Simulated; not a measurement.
**Two structures, one formula**

The two ends of one reaction step of C2H8OSi, singlet (PBE0-D4/def2-TZVP).

A:

| atom | x (Å) | y (Å) | z (Å) |
| --- | --- | --- | --- |
| Si1 | -2.0331 | -0.1665 | 0.8401 |
| C2 | 1.8075 | -0.8927 | 0.4091 |
| O3 | -1.4082 | 0.2337 | -0.7986 |
| C4 | -0.4353 | 0.8808 | -1.2131 |
| H5 | 0.7407 | -1.0076 | 0.6211 |
| H6 | -3.4636 | 0.0644 | 0.4314 |
| H7 | -1.6948 | 1.1709 | 1.4729 |
| H8 | 2.0011 | -1.0312 | -0.6548 |
| H9 | 2.3526 | -1.6507 | 0.9709 |
| H10 | 2.1481 | 0.0950 | 0.7205 |
| H11 | 0.0939 | 1.5760 | -0.5583 |
| H12 | -0.1089 | 0.7279 | -2.2410 |

B:

| atom | x (Å) | y (Å) | z (Å) |
| --- | --- | --- | --- |
| Si1 | -0.7309 | -0.0310 | 0.7747 |
| C2 | 0.8821 | -0.8461 | 1.2312 |
| O3 | -1.0023 | -0.0343 | -0.8489 |
| C4 | -0.2080 | 0.6890 | -1.7562 |
| H5 | 0.7935 | 0.2533 | -1.8522 |
| H6 | -1.8780 | -0.7621 | 1.3664 |
| H7 | -0.7181 | 1.3776 | 1.2711 |
| H8 | 1.7360 | -0.3117 | 0.8072 |
| H9 | 0.9146 | -1.8800 | 0.8796 |
| H10 | 1.0027 | -0.8532 | 2.3184 |
| H11 | -0.1023 | 1.7390 | -1.4555 |
| H12 | -0.6892 | 0.6595 | -2.7356 |

Program: an electronic-structure code. Basis: def2-TZVPP. Cores are frozen in the correlated methods. B3LYP uses VWN-RPA correlation.

(1) Which structure is lower at CCSD(T), and by how much? (Judge from chemistry; the value comes from the calculation.)

No T1 diagnostic of these runs exceeds 0.033. The T1 diagnostic is large here, which may signal multireference character or strong orbital relaxation, so CCSD(T) is less sure. The restricted Hartree–Fock reference is unstable towards an unrestricted one at one or more of these structures.

Results:

(1) Computed: B, by 335.7 kJ/mol (electronic energy, against the other). By their contacts, A is a complex of CH₄OSi ([CH2][O][SiH2]) + CH₄ and B is C₂H₈OSi (CO[SiH2]C).

All methods give the same order:

```
      method  E(B) − E(A) (kJ/mol)
       SPW92                -311.3
      PBE-D4                -288.6
     BLYP-D4                -272.4
   r2SCAN-D4                -320.3
      B97M-V                -308.8
     PBE0-D4                -331.6
    B3LYP-D4                -309.8
  r2SCAN0-D4                -349.9
    BHLYP-D4                -353.3
CAM-B3LYP-D4                -341.5
     wB97X-V                -357.8
     wB97M-V                -342.3
      B2PLYP                -327.2
    PBE-QIDH                -364.2
  RPA on PBE                -309.0
          HF                -369.8
         MP2                -365.1
        CCSD                -348.4
     CCSD(T)                -335.7
```

Labels in which every atom is bracketed show which atoms are joined, not bond orders.

For scale, one of the runs: CCSD(T)/def2-TZVPP, 247 basis functions, launched by `dft run in.yaml --threads 4 --pin off --events-out ev --progress --plain --max-ram 9574MiB`. The run took 3.3 min on 4 CPU threads of an Intel Xeon (shared host), with 5.1 GiB of host memory at its peak.
